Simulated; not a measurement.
A set of 12 reactions (ligand exchange), with CCSD(T)/CBS values in kJ/mol:

```json
{"reaction": "`[O]=[W]([F])([F])=[S]` + CH₃OH → `C[O][W](=[O])([F])=[S]` + H–F", "ΔE": "-10.1"}
{"reaction": "`OCB[SiH3]` + `BO` → `BOB[SiH3]` + CH₃OH", "ΔE": "-100.4"}
{"reaction": "`O[SiH2]C[SiH](O)Cl` + `N[SiH](O)F` → `O[SiH2]N[SiH](O)F` + `C[SiH](O)Cl`", "ΔE": "-49.1"}
{"reaction": "`O[SiH](O)O[SiH](O)F` + `N[SiH](Cl)Cl` → `O[SiH](O)N[SiH](Cl)Cl` + `O[SiH](O)F`", "ΔE": "57.8"}
{"reaction": "`F[Si]1([GeH3])CO1` + NH₃ → `N[Si]1(F)CO1` + GeH₄", "ΔE": "-57.5"}
{"reaction": "`OBB[SiH3]` + H–F → `FBB[SiH3]` + H₂O", "ΔE": "0.2"}
{"reaction": "`[CH3][Sn][Cl]` + NH₃ → `[NH2][Sn][Cl]` + CH₄", "ΔE": "-80.3"}
{"reaction": "`[BH2][SnH2][SiH2][SiH3]` + `O[SiH2]S` → `[SiH3]O[SiH2]S` + `[BH2][SnH2][SiH3]`", "ΔE": "-91.8"}
{"reaction": "`[OH][Zn][CH2]Cl` + H₂S → `[OH][Zn][SH]` + `CCl`", "ΔE": "-112.2"}
{"reaction": "`CO[Si](F)(F)SC` + H–F → `CO[Si](F)(F)F` + CH₃SH", "ΔE": "-88.9"}
{"reaction": "`[F][Al]([SH])[SH]` + CH₃OH → `C[O][Al]([F])[SH]` + H₂S", "ΔE": "-20.8"}
{"reaction": "`[CH3][SnH2][N]=C=O` + `N=CO` → `[CH3][SnH2][O]C=N` + `N=C=O`", "ΔE": "34.1"}
```

Calculated with an electronic-structure code (gas phase, PBE0-D4/def2-TZVP geometries, no zero-point term in ΔE). CBS: MP2 limit from def2 TZ/QZ plus the TZ coupled-cluster correction, frozen cores. This one scheme is used for every species. DFT in def2-TZVPP. B3LYP here is the variant with VWN-RPA as its local correlation; programs differ in this. def2 core potentials past Kr. For Ge, Sn, W outer-core shells are correlated without core-valence functions, which leaves a few kJ/mol of doubt a bond. Scalar relativity is left out up to krypton. Each species was taken in one conformer, which may not be the lowest.

Task: Give the mean, mean absolute and largest difference (level minus CCSD(T)/CBS, kJ/mol) for: PBE-D4, r2SCAN-D4, B3LYP-D4, ωB97X-V, ωB97M-V, B2PLYP, PBE, r2SCAN, HF/def2-TZVPP, CCSD/def2-TZVPP, HF/def2-QZVPP, MP2/def2-QZVPP, SCS-MP2/def2-QZVPP, HF/CBS(def2). (Estimate.)

Result: Computed: 
| level | mean | mean absolute | largest |
| --- | --- | --- | --- |
| PBE-D4 | 7.9 | 10.3 | 25.2 |
| r2SCAN-D4 | 1.5 | 4.0 | 13.3 |
| B3LYP-D4 | -0.4 | 2.7 | 7.5 |
| ωB97X-V | 0.9 | 2.8 | 12.5 |
| ωB97M-V | 0.8 | 3.1 | 11.9 |
| B2PLYP | -2.1 | 5.1 | -10.5 |
| PBE | 7.3 | 8.7 | 24.7 |
| r2SCAN | 1.4 | 4.2 | 15.0 |
| HF/def2-TZVPP | -9.8 | 17.9 | -35.1 |
| CCSD/def2-TZVPP | -1.3 | 4.4 | -11.2 |
| HF/def2-QZVPP | -10.7 | 19.1 | -38.1 |
| MP2/def2-QZVPP | -1.2 | 2.7 | -6.4 |
| SCS-MP2/def2-QZVPP | -3.2 | 4.5 | -12.8 |
| HF/CBS(def2) | -10.9 | 19.3 | -38.5 |

The largest T1 diagnostic in the set is 0.023, for `[O]=[W]([F])([F])=[S]` (customary mark 0.02).

CCSD(T)/CBS is a level of theory with its own doubt, and the functionals carry their triple-zeta basis error, so these figures describe this set and don't rank the functionals.

Wall times of runs on species here (2 to 13 atoms): PBE-D4/def2-TZVPP single point (42 runs), 0.2 to 15 s each on 2 to 4 threads, plus one NVIDIA H100 GPU for 5 of the runs; B3LYP-D4/def2-TZVPP single point (42 runs), 0.25 to 17 s each on 2 to 4 threads, plus one NVIDIA H100 GPU for 5 of the runs; B97M-V/def2-TZVPP single point (34 runs), 0.45 to 16 s each on 2 to 4 threads; CCSD(T)/def2-TZVPP single point (40 runs), 0.25 s to 11 min each on 2 to 4 threads, plus one NVIDIA H100 GPU for 10 of the runs; MP2/def2-QZVPP single point (25 runs), 3.3 s to 2.5 min each on 2 to 4 threads, plus one NVIDIA H100 GPU for 6 of the runs; PBE0-D4/def2-TZVP vibrational analysis (34 runs), 0.8 s to 3.5 min each on 2 to 4 threads, plus one NVIDIA H100 GPU for one of the runs. They ran on various AMD EPYC, Arm Neoverse and Intel Xeon processors (where recorded). Some hosts and some GPUs were shared, and the program was a development build.
